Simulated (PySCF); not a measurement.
A species of formula C6H14N2 has this rotational fingerprint, computed with PBE0/pcSseg-1 in PySCF (dipole) on a GFN2-xTB geometry, gas phase:

```
Rotational constants : A = 2729, B = 1264, C = 1047 MHz
Dipole components    : |μa| = 0.53 D, |μb| = 1.54 D, |μc| = 0.75 D
Inertial defect      : -102.52 u·Å²
κ                    : -0.74
```

Task: Which structure is it? (One computed conformer of each.)
A. `[CH2:1]=[CH:2][CH2:3][NH:4][N:5]([CH3:6])[CH2:7][CH3:8]` with C1–C2–C3–N4 -130°, C2–C3–N4–N5 -179°, C3–N4–N5–C6 -146°, N4–N5–C7–C8 -165°
B. `[CH3:1]/[CH:2]=[C:3](\[CH2:4][NH2:5])[CH2:6][CH2:7][NH2:8]` with C2–C3–C4–N5 -65°, C3–C4–N5–H -177° and -58°, C2–C3–C6–C7 -85°, C3–C6–C7–N8 -62°, C6–C7–N8–H -57° and 62°
C. `[CH2:1]=[CH:2][CH2:3][NH:4][NH:5][CH2:6][CH2:7][CH3:8]` with C1–C2–C3–N4 -127°, C2–C3–N4–N5 178°, C3–N4–N5–C6 83°, N4–N5–C6–C7 169°, N5–C6–C7–C8 -63°

Result: B. It is C/C=C(\CN)CCN, an asymmetric top, point group C1. The candidates at the same level (rigid rotor, commonest isotopes):

```json
{"SMILES": "C/C=C(\\CN)CCN", "A (MHz)": "2729", "B (MHz)": "1264", "C (MHz)": "1047", "μa (D)": "0.53", "μb (D)": "1.54", "μc (D)": "0.75", "Δ (u·Å²)": "-102.52", "point group": "C1", "rotor": "asymmetric top"}
{"SMILES": "C=CCNN(C)CC", "A (MHz)": "4754", "B (MHz)": "864.0", "C (MHz)": "786.5", "μa (D)": "0.60", "μb (D)": "0.80", "μc (D)": "0.86", "Δ (u·Å²)": "-48.70", "point group": "C1", "rotor": "near-prolate asymmetric top"}
{"SMILES": "C=CCNNCCC", "A (MHz)": "8655", "B (MHz)": "658.1", "C (MHz)": "643.9", "μa (D)": "0.62", "μb (D)": "0.77", "μc (D)": "1.09", "Δ (u·Å²)": "-41.42", "point group": "C1", "rotor": "near-prolate asymmetric top"}
```

`C=CCNN(C)CC` has A 74 % too high; `C=CCNNCCC` has A 217 % too high. No structure here is proved a minimum.

Time and hardware: 3 timed runs behind this (PBE0/pcSseg-1 NMR shielding; inputs of 22 atoms) took 36 s to 1.7 min of wall time each, on one thread of Arm Neoverse V1 (where recorded). Some hosts were shared, so the times are rough.
